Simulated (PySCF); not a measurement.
Removing an electron from Ge(vinyl)2F2

Ge(vinyl)2F2, C4H6F2Ge.
Z-matrix (Å and degrees, PBE0-D3(BJ)/def2-SVP geometry), rows numbered from 1:
```
Ge
C   1  1.9175
C   2  1.3361  1  120.17
H   2  1.0959  1  119.37  3   179.78
H   3  1.0950  2  121.50  1    -0.41
H   3  1.0955  2  121.68  1   179.84
C   1  1.9174  2  121.02  3  -120.32
C   7  1.3358  1  120.21  2   120.62
H   7  1.0958  1  119.29  2   -59.24
H   8  1.0948  7  121.40  1     0.25
H   8  1.0952  7  121.73  1  -179.99
F   1  1.7385  2  108.87  3   112.80
F   1  1.7406  2  106.19  3     0.85
```

Level: wB97X-D/def2-SVPD (PySCF). Frontier orbitals with their largest atomic shares (Löwdin; up to four atoms above 4 %):

| orbital | ε (eV) | main atoms |
| --- | --- | --- |
| HOMO−3 | -12.22 | C7 13 %, C2 13 %, F13 12 %, Ge1 11 % |
| HOMO−2 | -10.94 | C7 19 %, C2 19 %, Ge1 14 %, F12 10 % |
| HOMO−1 | -10.65 | C7 21 %, C2 21 %, C8 19 %, C3 19 % |
| HOMO | -10.33 | ? |
| LUMO | 0.45 | C3 20 %, C8 19 %, C2 16 %, C7 16 % |
| LUMO+1 | 1.44 | C8 20 %, C3 20 %, C2 20 %, C7 20 % |
| LUMO+2 | 2.00 | Ge1 27 %, C8 11 %, C3 11 %, C7 10 % |

Problem. What vertical ionisation energy does ΔSCF give, and how far is −ε(HOMO) from it?

Solution. ΔSCF: 10.56 eV (1019 kJ/mol; threshold wavelength 117 nm); ⟨S²⟩ of the doublet left behind is 0.767, against 0.75 for a pure doublet. −ε(HOMO) is 10.33 eV, 0.23 eV below it. For the exact functional −ε(HOMO) would equal the first vertical ionisation energy; wB97X-D (range-separated hybrid) comes within 0.23 eV of that here.

Problem. On which atoms does the HOMO lie?

Solution. C2 (carbon bonded to C, Ge and H) 22 %, C7 (carbon bonded to C, Ge and H) 22 %, C3 (carbon bonded to C and 2 H) 20 %, C8 (carbon bonded to C and 2 H) 20 %, so no atom holds as much as 40 %. The HOMO−1 lies 0.32 eV lower.

Problem. Shift the occupied levels rigidly so that −ε(HOMO) equals the ΔSCF value. What binding energies result?

Solution. The shift is +0.23 eV: HOMO 10.56, HOMO−1 10.88, HOMO−2 11.17, HOMO−3 12.45 eV. A rigid shift is only a rough guide to the deeper ionisations.

Problem. With α = 75.0 au, estimate the like-pair dispersion coefficient by London's formula C6 = (3/4)α²I.

Solution. I = 0.3882 Eh, so C6 ≈ 1640 au, a rough estimate.

Problem. What total energies stand behind the ΔSCF value?

Solution. E(N) = -2432.20437 Eh and E(N − 1) = -2431.81620 Eh at the same geometry, 0.38817 Eh apart.

Problem. How many of the 15 lowest singlet excitations (vertical TDDFT, same level) lie below the ionisation energy?

Solution. All 15; they run from 6.41 to 9.02 eV.

Isolated species at its PBE0-D3(BJ)/def2-SVP geometry (one conformer only). The calculation is non-relativistic, for germanium too.

wB97X-D is run here without its empirical dispersion term; that term would change no orbital, density or response property at a fixed geometry.

Timing: the TDDFT wB97X-D/def2-SVPD run behind this (13 atoms in its input) took 2.9 min of wall time on one thread of Arm Neoverse V1, with a peak memory of 1.2 GiB. The host was shared with other jobs, which can slow a run.
